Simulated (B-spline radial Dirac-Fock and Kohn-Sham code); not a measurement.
## Compton profile of Cm⁵⁺

System: the Cm⁵⁺ ion, configuration [Rn] 5f5.

Method: the impulse approximation on Dirac-Fock densities. Computed with an atomic code on a B-spline grid. pz is in atomic units of momentum; subshell profiles are per electron, for a selection of subshells; open shells are spread over both j values by their weights.

```tsv
pz	J total	J 2p3/2	J 4p3/2	J 5d3/2	J 6p3/2
0	8.980	0.0145	0.0748	0.130	0.365
0.14	8.954	0.0145	0.0748	0.130	0.365
0.21	8.921	0.0145	0.0748	0.130	0.364
0.3	8.858	0.0145	0.0748	0.130	0.362
0.42	8.731	0.0145	0.0748	0.130	0.357
0.61	8.429	0.0145	0.0748	0.130	0.335
0.88	7.811	0.0145	0.0747	0.130	0.272
1.3	6.715	0.0145	0.0745	0.128	0.144
1.8	5.727	0.0145	0.0736	0.123	0.0469
2.6	4.689	0.0145	0.0705	0.0992	0.0223
3.7	3.403	0.0145	0.0614	0.0530	0.0146
5.3	2.337	0.0145	0.0410	0.0130	0.00290
7.7	1.650	0.0144	0.0152	0.00565	0.00201
11	0.9894	0.0141	0.00574	0.00338	0.000437
16	0.5108	0.0131	0.00461	0.000558	0.000230
23	0.2469	0.0106	0.00108	0.000391	6.45e-05
33	0.1070	0.00657	0.000381	0.000175	1.65e-05
47	0.04254	0.00273	0.000267	3.28e-05	1.21e-05
67	0.01604	0.000713	7.69e-05	3.53e-06	3.53e-06
96	0.005931	0.000121	1.24e-05	< 1e-6	< 1e-6
```

J(0) = 8.980. The 6p3/2 subshell gives the largest part, 16 %.

Mean momentum ⟨p⟩ by subshell (a.u.): 1s1/2 121, 2s1/2 43.0, 2p1/2 55.5, 2p3/2 43.5, 3s1/2 21.1, 3p1/2 25.1, 3p3/2 21.5, 3d3/2 25.8, 3d5/2 24.8, 4s1/2 11.3, 4p1/2 12.8, 4p3/2 11.3, 4d3/2 12.7, 4d5/2 12.3, 4f5/2 13.5, 4f7/2 13.3, 5s1/2 5.78, 5p1/2 6.23, 5p3/2 5.54, 5d3/2 5.67, 5d5/2 5.47, 5f5/2 4.65, 5f7/2 4.56, 6s1/2 2.59, 6p1/2 2.69, 6p3/2 2.34.
